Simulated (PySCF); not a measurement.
Compound: Cu(AsH3)(vinyl), C2H6AsCu (singlet state).
Bonds: Cu1–As2, Cu1–C6, C6–C7. Hydrogens: H3, H4, H5 on As2; H8 on C6; H9, H10 on C7.

Method: PBE0-D3(BJ)/def2-SVP geometry optimisation, gas phase in PySCF; density fitting, grid level 1; the optimiser is geomeTRIC in internal coordinates, started from a GFN2-xTB structure with every atom displaced at random (about 0.03 Å).

Step 1: E = -107620.7042 eV
```
atom  x, y, z in Å  |  force x, y, z in eV/Å
Cu1    -0.0782   -0.4619    0.1155   -0.181   0.088  -0.106
As2    -0.1076   -0.3759    2.4485    0.216  -0.058   0.500
H3      1.1971   -0.0572    3.1843   -0.254  -0.055  -0.181
H4     -0.4866   -1.5579    3.3429    0.039   0.197  -0.237
H5     -0.9489    0.6556    3.1877    0.070  -0.116  -0.160
C6     -0.1039   -0.3438   -1.8008    0.257   0.181   0.557
C7      0.2196    0.7799   -2.4674   -0.074  -0.433  -0.460
H8     -0.3046   -1.2485   -2.4054    0.022   0.272  -0.068
H9      0.4670    1.7592   -2.0352   -0.060  -0.171   0.279
H10     0.2708    0.7737   -3.5658   -0.035   0.096  -0.125
```

Step 2: E = -107620.7248 eV
```
atom  x, y, z in Å  |  force x, y, z in eV/Å
Cu1    -0.0755   -0.4367    0.1228   -0.088   0.093   0.037
As2    -0.0974   -0.3699    2.4493    0.122  -0.054   0.334
H3      1.2040   -0.0567    3.1837   -0.224  -0.062  -0.112
H4     -0.5023   -1.5610    3.3126    0.071   0.168  -0.157
H5     -0.9517    0.6566    3.1741    0.072  -0.083  -0.100
C6     -0.0790   -0.3303   -1.7783    0.065  -0.218  -0.262
C7      0.2195    0.7615   -2.5032   -0.015  -0.013   0.281
H8     -0.2983   -1.2325   -2.3742   -0.034  -0.032  -0.021
H9      0.4552    1.6908   -1.9738    0.073   0.251  -0.244
H10     0.2503    0.8016   -3.6086   -0.042  -0.051   0.244
```

Task: Estimate the geometry and energy of step 3. (The exact step hangs on the optimiser's Hessian estimate; all steps are aligned on step 2, rigid shifts and turns removed.)

Result: E = -107620.7465 eV, largest force 0.103 eV/Å
```
atom  x, y, z in Å  |  force x, y, z in eV/Å
Cu1    -0.0748   -0.4230    0.1368   -0.045   0.087   0.029
As2    -0.0962   -0.3758    2.4611    0.050  -0.028   0.026
H3      1.1899   -0.0749    3.1994   -0.011  -0.007  -0.002
H4     -0.5040   -1.5667    3.3004    0.002  -0.011  -0.024
H5     -0.9503    0.6409    3.1822   -0.016   0.020  -0.014
C6     -0.0660   -0.3192   -1.7634    0.068  -0.072  -0.029
C7      0.2239    0.7660   -2.4985   -0.039   0.032  -0.038
H8     -0.2922   -1.2187   -2.3597   -0.028  -0.030  -0.008
H9      0.4723    1.7379   -2.0533    0.015   0.014   0.017
H10     0.2221    0.7568   -3.6007    0.005  -0.006   0.043
```

The energy changes by -0.0217 eV. The first-order estimate −F·Δx gives -0.0428 eV and the mean of the old and new forces, exact on a quadratic surface, -0.0219 eV. The step makes an angle of 65° with the force vector and moves no atom by more than 0.094 Å.

What follows is the cost of the whole optimisation. The run took 54 s of wall time on an Arm Neoverse V2 with one thread, on a shared host, and the process peaked at 0.49 GiB of memory.
